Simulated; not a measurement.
Two members of one family (Series TiCl3X), computed with an electronic-structure code in the gas phase. Binding counts from free atoms in the multiplicity of their measured ground term, without zero-point energy. Names give formal oxidation states. A dash marks a value that wasn't run or was left out as unsound. The structures are stationary points that may keep the symmetry of their start. Remarks come from the PBE and PBE0 runs and from stability tests at other levels; not every state was tested. HOMO above LUMO (over both spins in singlets and doublets, within one spin in higher multiplets; at PBE or PBE0), or a gap under 0.15 eV within one spin, warns that the state may not be the lowest or that an electron is smeared out.

First: Ti(NH2)Cl3 (singlet, charge 0, r2SCAN-D4/def2-SVP geometry).

```
atom   x (Å)   y (Å)   z (Å)
 Ti1  -0.018   0.472  -0.475
  N2  -0.023  -0.822   0.826
  H3  -0.169  -0.641   1.820
  H4   0.179  -1.808   0.654
 Cl5  -1.229   2.123   0.286
 Cl6  -0.790  -0.455  -2.299
 Cl7   2.050   1.131  -0.811
```

```json
{"level": "PBE-D4/def2-TZVP", "HOMO (eV)": "-7.12", "LUMO (eV)": "-4.11", "gap (eV)": "3.01", "vertical triplet (eV)": "3.37", "binding per atom (eV)": "–"}
{"level": "r2SCAN-D4/def2-TZVP", "HOMO (eV)": "-7.46", "LUMO (eV)": "-4.09", "gap (eV)": "3.37", "vertical triplet (eV)": "3.29", "binding per atom (eV)": "–"}
{"level": "PBE0-D4/def2-TZVP", "HOMO (eV)": "-8.51", "LUMO (eV)": "-3.20", "gap (eV)": "5.30", "vertical triplet (eV)": "3.08", "binding per atom (eV)": "3.65"}
{"level": "PBE0-D4/def2-TZVPD", "HOMO (eV)": "-8.54", "LUMO (eV)": "-3.24", "gap (eV)": "5.30", "vertical triplet (eV)": "–", "binding per atom (eV)": "3.65"}
{"level": "CAM-B3LYP-D4/def2-TZVP", "HOMO (eV)": "-9.87", "LUMO (eV)": "-2.12", "gap (eV)": "7.76", "vertical triplet (eV)": "–", "binding per atom (eV)": "3.59"}
```

Metal–donor distances: 1 × N 1.83 Å, 3 × Cl 2.18 to 2.20 Å.

Second: Ti(OiPr)Cl3 (singlet, charge 0, r2SCAN-D4/def2-SVP geometry).

Cartesian coordinates in Å:
```
Ti 2.128 0.893 -0.092
O 0.441 0.749 -0.423
C -0.824 0.084 -0.392
C -1.484 0.375 0.944
C -0.604 -1.396 -0.660
H -1.414 0.532 -1.213
H -0.868 -0.025 1.765
H -2.478 -0.098 0.986
H -1.605 1.458 1.091
H -0.071 -1.545 -1.610
H -0.007 -1.843 0.152
H -1.570 -1.921 -0.713
Cl 3.215 -0.222 -1.637
Cl 2.447 -0.054 1.863
Cl 2.696 3.014 -0.062
```

Question: Estimate the same table for the second.

Answer: 
| level | HOMO (eV) | LUMO (eV) | gap (eV) | vertical triplet (eV) | binding per atom (eV) |
| --- | --- | --- | --- | --- | --- |
| PBE-D4/def2-TZVP | -7.54 | -3.76 | 3.78 | 4.03 | – |
| r2SCAN-D4/def2-TZVP | -7.89 | -3.78 | 4.12 | 4.06 | – |
| PBE0-D4/def2-TZVP | -8.95 | -2.95 | 6.00 | 3.99 | 4.12 |
| PBE0-D4/def2-TZVPD | -8.97 | -2.97 | 6.00 | – | 4.12 |
| CAM-B3LYP-D4/def2-TZVP | -10.31 | -1.91 | 8.40 | – | 4.09 |

Metal–donor distances: 1 × O 1.73 Å, 3 × Cl 2.19 to 2.20 Å. Remarks: gap within one spin near zero at PBE or PBE0 (triplet).

Wall time of the runs with 7 to 15 atoms in the input: PBE-D4/def2-TZVP single point (5 runs), 2.1 to 41 s each; CAM-B3LYP-D4/def2-TZVP single point (2 runs), 4.1 to 17 s each; r2SCAN-D4/def2-TZVP single point (5 runs), 5.5 to 98 s each; PBE0-D4/def2-TZVP single point (6 runs), 3.7 to 76 s each; PBE0-D4/def2-TZVPD single point (3 runs), 4.9 to 45 s each; r2SCAN-D4/def2-SVP relaxation (2 runs), 22 to 54 s each. They ran on 4 threads of Arm Neoverse V1 or Arm Neoverse V2. Launch command of the longest: `dft run in.yaml --threads 4 --pin off --events-out ev --progress --plain --max-ram 4787MiB`. This isn't a like-for-like benchmark. The hosts were shared, and the program was a development build.
